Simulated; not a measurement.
Someone proposes this structure and relaxes it. Ge2H6O2, drawn as [OH][GeH]([OH])[GeH3].

```xyz
10

O     -1.8365    -0.9293    -0.5287
Ge     1.4898    -0.2687     0.0008
O     -1.1688     1.8943    -0.1860
Ge    -0.8205     0.2322     0.3760
H     -1.5802    -1.8156    -0.1691
H      1.7873    -1.7124     0.4800
H      2.3692     0.7335     0.7913
H      1.8011    -0.1500    -1.5129
H     -0.9086     1.8933    -1.1415
H     -1.1327     0.1226     1.8903
```
Charge 0, spin multiplicity 1.

Level of theory: PBE0/def2-TZVP, restricted.

After 45 energy evaluations the energy has fallen by 4.07 kcal/mol and the intended bonds are there. The end point (Cs): minimum.

Final geometry:
```xyz
10

O     -1.8409    -1.1268    -0.0929
Ge     1.5378    -0.3118     0.0571
O     -1.2574     1.7380    -0.2104
Ge    -0.8026     0.1813     0.5282
H     -1.6245    -1.3984    -0.9873
H      1.9438    -1.6595     0.6716
H      2.4479     0.7952     0.6097
H      1.7329    -0.3899    -1.4689
H     -0.9266     1.8508    -1.1039
H     -1.2101     0.3210     1.9969
```

Another start of this set ends 0.47 kcal/mol lower at this level ([OH][GeH2][O][GeH3]; C1). Bonds are judged by distance (1.2 times the sum of covalent radii, 1.32 for bridging hydrogen, 1.5 where pieces are held stiffly; atoms across a flat four-ring of two O, N, S or halogen bridges, and doubly bridged s-block atoms, are not joined).
